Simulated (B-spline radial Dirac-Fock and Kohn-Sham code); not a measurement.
# Core and valence levels of Md¹⁸⁺

System: Md¹⁸⁺ in the configuration [Xe] 4f14 5d10 5f3 6s2; nuclear rms radius 5.8921 fm (A = 258).

These are calculated numbers from a B-spline atomic structure program; the model is relaxed Dirac-Fock hole states (ΔSCF) with Breit and QED corrections and a finite nucleus. No correlation. Energies are counted from the vacuum level.

All terms are in eV, carry their sign (relaxation lowers the binding energy) and add up to the binding energy; ⟨r⟩ is the mean radius of the orbital in the initial state.

```
subshell  −ε (Koopmans)  relaxation    Breit  self-energy  vacuum polarisation  binding energy  ⟨r⟩ (bohr)
       K       147065.8     -106.05  -668.99      -505.09               146.16        145931.9       0.012
      L1        29019.4      -59.97   -87.60       -88.44                25.15         28808.5       0.049
      L2        28068.8      -66.64  -145.34       -12.36                 4.19         27848.6       0.039
      L3        21905.2      -58.31   -71.22        -8.23                -0.71         21766.7       0.050
      M1         7923.4      -31.09   -18.16       -20.76                 5.98          7859.3       0.127
      M2         7487.1      -32.98   -30.36        -3.46                 1.11          7421.4       0.119
      M3         6019.6      -28.50   -13.96        -2.27                -0.23          5974.7       0.139
      M4         5348.4      -32.54   -12.96         1.22                -0.26          5303.9       0.120
      M5         5070.7      -31.14    -8.65         0.54                -0.24          5031.2       0.126
      N1         2457.0      -11.83    -4.52        -5.72                 1.66          2436.6       0.274
      N2         2252.9      -12.13    -7.62        -0.84                 0.29          2232.6       0.271
      N3         1846.9       -9.96    -3.03        -0.53                -0.09          1833.3       0.309
      N4         1527.5      -10.43    -2.46         0.39                -0.09          1514.9       0.302
      N5         1455.3       -9.83    -1.37         0.22                -0.08          1444.3       0.313
      N6         1034.2      -11.04    -0.36         0.38                -0.07          1023.1       0.295
      N7         1014.2      -10.72     0.14         0.30                -0.07          1003.9       0.300
      O1          871.1       -2.84    -1.21        -1.57                 0.46           865.9       0.552
      O2          782.2       -2.75    -1.96        -0.19                 0.07           777.3       0.567
      O3          672.0       -2.04    -0.72        -0.11                -0.03           669.1       0.637
      O4          536.5       -1.83    -0.48         0.13                -0.03           534.3       0.676
      O5          519.0       -1.64    -0.23         0.08                -0.03           517.2       0.698
    O6,7          365.8       -1.11     0.07         0.09                -0.02           364.9       0.801
      P1          388.8       -0.43    -0.39        -0.51                 0.15           387.6       1.035
```

For the deepest level, K (1s), the Breit terms make up -0.458 % of the binding energy, QED -0.246 % and orbital relaxation -0.073 %.

Spin-orbit splittings: 2p 6081.9 eV, 3p 1446.7 eV, 3d 272.7 eV, 4p 399.3 eV, 4d 70.61 eV, 4f 19.18 eV, 5p 108.2 eV, 5d 17.13 eV.

Going to the tabulated ground configuration of the next ion removes an electron from O6,7 (5f), computed at 364.9 eV. NIST lists 386 ± 20 eV as the ionisation energy of this species (theoretical), +21.15 eV from the computed value. Where a p, d or f shell is open in either ion the computed value averages over both j values and all terms, while the table refers to the lowest levels; that difference holds spin-orbit splitting (largest in heavy or highly charged ions), term energies where several electrons share open shells, and correlation, and it can reach 10 % or more.
